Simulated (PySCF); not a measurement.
Compound: Al(NHMe2)F3, C₂H₇AlF₃N.
Geometry (PBE0-D3(BJ)/def2-SVP, Å), atoms numbered from 1 in this order:
```
atom  x, y, z in Å
Al1    0.1835    0.0478   -1.7233
N2     0.1746    0.3672    0.2414
C3     0.9511   -0.6876    0.9094
C4    -1.2173    0.4591    0.7066
H5     0.6344    1.2664    0.4001
H6     1.9784   -0.6674    0.5229
H7     0.5050   -1.6584    0.6535
H8     0.9534   -0.5588    2.0030
H9    -1.2714    0.6274    1.7935
H10   -1.7139    1.2783    0.1703
H11   -1.7286   -0.4796    0.4528
F12    1.8204    0.0251   -2.0555
F13   -0.6846    1.3648   -2.2722
F14   -0.6045   -1.4281   -1.7593
```

The closed-shell ground state was solved at several levels (PySCF, density fitting, gas phase, non-relativistic).

| level | basis functions | HOMO (eV) | LUMO (eV) | gap (eV) | dipole (D) |
| --- | --- | --- | --- | --- | --- |
| PBE0/pcSseg-1 (pcSseg-2 on Al) | 180 | -9.78 | 0.28 | 10.06 | 6.24 |
| B3LYP/pcSseg-1 (pcSseg-2 on Al) | 180 | -9.53 | -0.06 | 9.47 | 6.21 |
| PBE/pcSseg-1 (pcSseg-2 on Al) | 180 | -8.07 | -0.61 | 7.46 | 6.10 |

Q: Estimate the row for B3LYP/def2-SVPD, a basis of 209 functions; the other rows only guide the guess.

A: HOMO -9.62 eV, LUMO -0.60 eV, gap 9.02 eV, dipole 6.23 D.

Q: Over all these levels, which gives the widest orbital gap and which the narrowest?

A: PBE0/pcSseg-1 (pcSseg-2 on Al) (global hybrid, 25 % exact exchange) has the widest, 10.06 eV, and PBE/pcSseg-1 (pcSseg-2 on Al) (GGA) the narrowest, 7.46 eV. The two share the basis. From the narrowest to the widest the HOMO moves by -1.71 eV and the LUMO by +0.89 eV.

Q: In the pcSseg-1 (pcSseg-2 on Al) basis, how does the gap go with the fixed share of exact exchange?

A: PBE (0 %) 7.46 eV; B3LYP (20 %) 9.47 eV; PBE0 (25 %) 10.06 eV. Each rise in the share widens the gap here.

Q: How far do the dipole and the HOMO energy spread over the levels?

A: The dipole runs from 6.10 to 6.24 D (mean 6.20 D) and the HOMO from -9.78 to -8.07 eV.

Wall times with 14 atoms in the input: B3LYP/pcSseg-1 Al:pcSseg-2 NMR shielding, 32 s; PBE/pcSseg-1 Al:pcSseg-2 NMR shielding, 38 s; PBE0/pcSseg-1 Al:pcSseg-2 NMR shielding, 42 s; TDDFT B3LYP/def2-SVPD, 5.5 min. They ran on one thread of Intel Xeon at 2.7 GHz. The times give a sense of scale, and aren't a controlled comparison. The hosts were shared with other jobs, which can slow a run.
